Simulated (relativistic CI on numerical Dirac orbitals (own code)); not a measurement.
Sensitivity of the levels of Rf XIX to α and to the nuclear radius

These numbers are calculated, not measured: Dirac-Coulomb-Breit CI, orbitals from a KLI potential per configuration, derivatives by finite differences, unscaled Slater integrals, QED left out (own radial code, finite nucleus).

Configurations in the expansion (outside the closed core [Xe] 4f14 5d10 6s2): 5f6, 5f5.7s, 5f4.7s2. The list is cut by size and lacks configurations that can hold low levels.

With x = (α/α₀)² − 1 an excitation energy changes as ω = ω₀ + qx; K = 2q/ω₀ is the relative enhancement. Terms are leading LS components, so labels can repeat. The field-shift factor is F = δν/δ⟨r²⟩ for the transition from the lowest level.

Lowest level 5f6 5D_0.

| Level | ω₀ (cm⁻¹) | q (cm⁻¹) | K | F (GHz/fm²) |
| --- | --- | --- | --- | --- |
| 5f6 7F_1 | 16066.9 | 24290 | 3.02 | 15.1 |
| 5f6 7F_2 | 27907.6 | 37450 | 2.68 | 23.6 |
| 5f6 7F_3 | 36093.6 | 43050 | 2.39 | 27.5 |
| 5f6 7F_4 | 42109.0 | 45610 | 2.17 | 29.6 |
| 5f6 5G_6 | 42790.4 | 27430 | 1.28 | 19.8 |
| 5f6 7F_0 | 44185.3 | 43220 | 1.96 | 28.5 |
| 5f6 7F_5 | 45795.1 | 44330 | 1.94 | 29.3 |
| 5f6 7F_6 | 57128.9 | 44370 | 1.55 | 30.6 |
| 5f6 7F_1 | 58915.3 | 50640 | 1.72 | 34.2 |
| 5f6 3F_2 | 61721.1 | 30740 | 0.996 | 23.6 |
| 5f6 3G_3 | 64991.0 | 34080 | 1.05 | 25.8 |
| 5f6 3I_5 | 69167.2 | 42000 | 1.21 | 30.7 |
| 5f6 3H_4 | 69229.8 | 37710 | 1.09 | 28.3 |

At this charge energies of transitions that change n are usually good to better than 1 %, and those within a shell (Δn = 0) to a few per cent. Terms inside the open d or f shell come out 10 to 20 % too wide with unscaled integrals.
